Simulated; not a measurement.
The gradient vanishes at this geometry of [ZrH3]+.

```xyz
4

Zr    -0.0003     0.0000     0.0000
H      1.7990     0.0000     0.0000
H     -0.8994     1.5585     0.0000
H     -0.8994    -1.5585     0.0000
```
Charge +1, spin multiplicity 1.

Question: Is this stationary point a minimum or a saddle point for CCSD(T)/def2-TZVP with def2 ECPs, restricted, no frozen orbitals? Give the evidence from the Hessian.

Answer: First-order saddle, 509i cm⁻¹. Modes (cm⁻¹): 509i, 824, 824, 1829, 1829, 1844. The lowest imaginary mode moves mainly H4, H3, H2. Stepping along it and relaxing lowers the energy by 7.29 kcal/mol: the bonds are kept, in a shape that is pyramidal, angles summing to 306° (that point against this one: sorted bond angles differing by up to 18°), and the point group is then C3v (minimum). Frozen orbitals beyond the core potentials: 0.
